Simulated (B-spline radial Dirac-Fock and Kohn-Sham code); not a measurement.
Diagram lines of Ds⁹²⁺

System: darmstadtium as Ds⁹²⁺ in the configuration [Ne] 3s2 3p6 (predicted ground configuration).

The run's input, task.json:

```json
{"items": [{
  "Z": 110,
  "q": 92,
  "cfg": [[1, 0, 2], [2, 0, 2], [2, 1, 6], [3, 0, 2], [3, 1, 6]],
  "A": 282,
  "rrms": 6.0522,
  "do": ["binding"]
}]}
```

Launch: `python xray_run.py task.json out`

Calculated with a radial atomic solver, using ΔSCF Dirac-Fock with Breit, self-energy and vacuum polarisation, finite nucleus, configuration average. A line energy is the difference of two single-hole energies; the list is a selection of electric-dipole transitions between resolved j subshells. The model has no electron correlation.

```
 line  energy (eV)  wavelength (Å)
 K-M3     176196.0        0.070367
 K-M2     173540.4        0.071444
 K-L3     155943.2        0.079506
 K-L2     146141.1        0.084839
L1-M3      31040.6         0.39943
L1-M2      28385.0         0.43679
L2-M1      26993.6         0.45931
L3-M1      17191.5         0.72119
```
